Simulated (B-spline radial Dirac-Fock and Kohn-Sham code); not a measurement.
# Photoelectron lines of Bi³⁺ at 450 eV

System: bismuth as Bi³⁺ in the configuration [Xe] 4f14 5d10 6s2.

Calculated with a radial B-spline solver, using the independent-particle Dirac-Slater model, thresholds from Dirac-Fock. The asymmetry parameter β is from the dipole term alone. Kinetic energies are from the vacuum level.

The last column is dσ/dΩ = σ/(4π) · [1 − (β/2) P₂(cos θ)] at θ = 90° from the beam of unpolarised light.

```
  subshell  electrons  binding (eV)  kinetic (eV)  σ (kb)     β  dσ/dΩ (kb/sr)
N6 (4f5/2)          6         199.2         250.8    1890  0.38            165
N7 (4f7/2)          8         194.0         256.0    2540  0.41            222
   O1 (5s)          2         205.8         244.2    38.6  1.59           4.29
O2 (5p1/2)          2         157.8         292.2    25.8  0.30           2.21
O3 (5p3/2)          4         133.3         316.7    99.1  0.57           9.01
O4 (5d3/2)          4         63.68         386.3    58.1  0.01           4.64
O5 (5d5/2)          6         60.68         389.3    93.9  0.38           8.17
   P1 (6s)          2         42.56         407.4    7.48  1.69          0.847
```

Branching ratios of the spin-orbit partners (statistical value in brackets): 4f 1.34 (1.33), 5p 3.83 (2.00), 5d 1.62 (1.50).

Run: 12 s of CPU time on 1 thread of Neoverse-N1 (shared host), peak memory 0.46 GiB.
